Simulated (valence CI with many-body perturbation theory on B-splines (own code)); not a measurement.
# Og85+: calculated level list

Method: configuration interaction combined with many-body perturbation theory (CI+MBPT): five valence electrons over a frozen Dirac-Fock core [Ar] 3d10, a basis of 9 s, 9 p, 8 d, 6 f, 3 g, 1 h functions for each j, with the one-electron correlation potential Σ1, the two-electron term Σ2, the three-electron term Σ3, Breit, model QED; selected CI, second order for the rest (own B-spline code, finite nucleus).

The last digits are not significant, and no measured levels were compared; by estimate large intervals hold to a few tenths of a per cent, small ones and those within an open d or f shell to about a per cent. Among the levels kept, up to 640 cm⁻¹ of a level comes from second order outside the variational space, and about a tenth of that is noise between levels of different J, which matters for small intervals. The start configuration was taken from a lighter ion of the sequence.

Levels 1 to 45 of 64, with energies above the lowest level, (4s^2 4p1/2^2 4p3/2) J=3/2. "Leading %" is the weight of the configuration and term that name the level; weights of strongly mixed levels are sums over their largest components and can fall short. In the jj column 3d3/2^4 stands for four electrons in 3d with j = 3/2. Lifetimes count E1, E2, E3, M1 and M2 decay at the calculated energies, and are blank where another channel may lead or the interval is too uncertain; long ones can be off by a factor of two.

```csv
No.,Configuration,Term,J,E (eV),Leading %,Leading jj,Second component,Lifetime
1,4s2.4p3,2P°,3/2,0.0,50,4s^2 4p1/2^2 4p3/2 (100 %),28 % 4s2.4p3 2D°,
2,4s2.4p2.4d,2D,3/2,323.7,44,4s^2 4p1/2^2 4d3/2 (100 %),32 % 4s2.4p2.4d 4F,11.2 ps
3,4s2.4p2.4d,2D,5/2,558.5,37,4s^2 4p1/2^2 4d5/2 (100 %),18 % 4s2.4p2.4d 4D,333 fs
4,4s2.4p2.4f,2F°,5/2,899.1,42,4s^2 4p1/2^2 4f5/2 (100 %),29 % 4s2.4p2.4f 4G°,443 fs
5,4s2.4p2.4f,2F°,7/2,975.7,38,4s^2 4p1/2^2 4f7/2 (100 %),17 % 4s2.4p2.4f 4F°,1.09 ps
6,4s2.4p3,4S°,3/2,1299.3,55,4s^2 4p1/2 4p3/2^2 (100 %),44 % 4s2.4p3 2D°,54.8 ps
7,4s2.4p3,2D°,5/2,1308.1,100,4s^2 4p1/2 4p3/2^2 (100 %),,31.1 ps
8,4s2.4p3,2P°,1/2,1321.7,100,4s^2 4p1/2 4p3/2^2 (100 %),,71.8 ps
9,4s.4p4,4P,5/2,1524.8,66,4s 4p1/2^2 4p3/2^2 (98 %),32 % 4s.4p4 2D,94.3 fs
10,4s.4p4,2S,1/2,1554.1,63,4s 4p1/2^2 4p3/2^2 (95 %),22 % 4s.4p4 4P,36.5 fs
11,4s.4p4,2P,3/2,1555.4,49,4s 4p1/2^2 4p3/2^2 (92 %),31 % 4s.4p4 2D,19.2 fs
12,4s2.4p2.4d,4F,5/2,1619.8,46,4s^2 4p1/2 4p3/2 4d3/2 (99 %),44 % 4s2.4p2.4d 2F,14.5 ps
13,4s2.4p2.4d,4F,3/2,1622.0,40,4s^2 4p1/2 4p3/2 4d3/2 (99 %),26 % 4s2.4p2.4d 4D,244 fs
14,4s2.4p2.4d,4D,1/2,1622.3,80,4s^2 4p1/2 4p3/2 4d3/2 (100 %),14 % 4s2.4p2.4d 2P,14.0 ps
15,4s2.4p2.4d,2G,7/2,1630.0,58,4s^2 4p1/2 4p3/2 4d3/2 (100 %),25 % 4s2.4p2.4d 2F,35.5 ps
16,4s2.4p2.4d,2D,5/2,1658.8,39,4s^2 4p1/2 4p3/2 4d3/2 (99 %),24 % 4s2.4p2.4d 2F,12.0 fs
17,4s2.4p2.4d,2D,3/2,1662.8,37,4s^2 4p1/2 4p3/2 4d3/2 (93 %),27 % 4s2.4p2.4d 2P,8.20 fs
18,4s2.4p2.4d,2P,1/2,1664.6,40,4s^2 4p1/2 4p3/2 4d3/2 (96 %),32 % 4s2.4p2.4d 4P,10.4 fs
19,4s2.4p2.4d,4D,7/2,1839.5,49,4s^2 4p1/2 4p3/2 4d5/2 (100 %),35 % 4s2.4p2.4d 4F,65.0 ps
20,4s.4p3.4d,4D°,5/2,1844.9,29,4s 4p1/2^2 4p3/2 4d3/2 (99 %),15 % 4s.4p3.4d 6D°,2.55 ps
21,4s.4p3.4d,4D°,3/2,1845.7,30,4s 4p1/2^2 4p3/2 4d3/2 (99 %),18 % 4s.4p3.4d 6D°,429 fs
22,4s.4p3.4d,4P°,1/2,1846.7,48,4s 4p1/2^2 4p3/2 4d3/2 (99 %),23 % 4s.4p3.4d 6D°,4.72 ps
23,4s2.4p2.4d,2G,9/2,1849.8,66,4s^2 4p1/2 4p3/2 4d5/2 (100 %),34 % 4s2.4p2.4d 4F,154 ps
24,4s2.4p2.4d,2P,3/2,1853.6,49,4s^2 4p1/2 4p3/2 4d5/2 (99 %),22 % 4s2.4p2.4d 4P,448 fs
25,4s.4p3.4d,2F°,7/2,1855.7,28,4s 4p1/2^2 4p3/2 4d3/2 (99 %),22 % 4s.4p3.4d 4F°,3.05 ps
26,4s2.4p2.4d,2F,5/2,1857.3,39,4s^2 4p1/2 4p3/2 4d5/2 (100 %),33 % 4s2.4p2.4d 2D,469 fs
27,4s.4p3.4d,2D°,3/2,1873.0,36,4s 4p1/2^2 4p3/2 4d3/2 (94 %),15 % 4s.4p3.4d 4D°,35.1 fs
28,4s2.4p2.4d,4P,5/2,1873.2,43,4s^2 4p1/2 4p3/2 4d5/2 (99 %),35 % 4s2.4p2.4d 2D,169 fs
29,4s2.4p2.4d,2F,7/2,1877.3,69,4s^2 4p1/2 4p3/2 4d5/2 (99 %),18 % 4s2.4p2.4d 4F,193 fs
30,4s.4p3.4d,2F°,5/2,1879.8,37,4s 4p1/2^2 4p3/2 4d3/2 (97 %),20 % 4s.4p3.4d 4G°,18.9 fs
31,4s.4p3.4d,4D°,1/2,1882.0,44,4s 4p1/2^2 4p3/2 4d3/2 (96 %),31 % 4s.4p3.4d 2P°,22.8 fs
32,4s2.4p2.4d,2D,3/2,1882.5,60,4s^2 4p1/2 4p3/2 4d5/2 (100 %),23 % 4s2.4p2.4d 2P,289 fs
33,4s2.4p2.4d,2P,1/2,1884.0,55,4s^2 4p1/2 4p3/2 4d5/2 (99 %),38 % 4s2.4p2.4d 2S,245 fs
34,4s2.4p.4d2,4G°,5/2,1950.5,48,4s^2 4p1/2 4d3/2^2 (97 %),36 % 4s2.4p.4d2 2F°,31.4 fs
35,4s2.4p.4d2,2P°,1/2,1986.7,49,4s^2 4p1/2 4d3/2^2 (96 %),34 % 4s2.4p.4d2 4D°,12.6 fs
36,4s2.4p.4d2,2D°,3/2,1994.9,41,4s^2 4p1/2 4d3/2^2 (94 %),30 % 4s2.4p.4d2 4F°,6.56 fs
37,4s.4p3.4d,4F°,9/2,2061.1,52,4s 4p1/2^2 4p3/2 4d5/2 (99 %),24 % 4s.4p3.4d 6D°,11.4 ps
38,4s.4p3.4d,2D°,5/2,2080.0,30,4s 4p1/2^2 4p3/2 4d5/2 (98 %),21 % 4s.4p3.4d 4D°,104 fs
39,4s.4p3.4d,2F°,7/2,2088.7,31,4s 4p1/2^2 4p3/2 4d5/2 (97 %),18 % 4s.4p3.4d 4D°,159 fs
40,4s.4p3.4d,2D°,3/2,2091.9,38,4s 4p1/2^2 4p3/2 4d5/2 (97 %),17 % 4s.4p3.4d 4D°,125 fs
41,4s.4p3.4d,4D°,7/2,2100.0,35,4s 4p1/2^2 4p3/2 4d5/2 (95 %),28 % 4s.4p3.4d 2F°,27.7 fs
42,4s.4p3.4d,2P°,1/2,2111.9,50,4s 4p1/2^2 4p3/2 4d5/2 (98 %),22 % 4s.4p3.4d 4D°,270 fs
43,4s.4p3.4d,2P°,3/2,2115.5,33,4s 4p1/2^2 4p3/2 4d5/2 (94 %),14 % 4s.4p3.4d 2D°,28.4 fs
44,4s.4p3.4d,2D°,5/2,2120.1,36,4s 4p1/2^2 4p3/2 4d5/2 (94 %),22 % 4s.4p3.4d 2F°,29.5 fs
45,4s.4p2.4d2,4F,3/2,2171.3,44,4s 4p1/2^2 4d3/2^2 (99 %),22 % 4s.4p2.4d2 6G,3.29 ps
```

The ionisation energy to 4s2.4p2 3P_0 of the next ion comes out as 7580.2 eV. All 64 levels together are meant to be complete up to 2259.6 eV.

The calculation behind this took 6.9 min of wall time on one thread of Arm Neoverse N1. The host was shared with other jobs, which can slow a run.
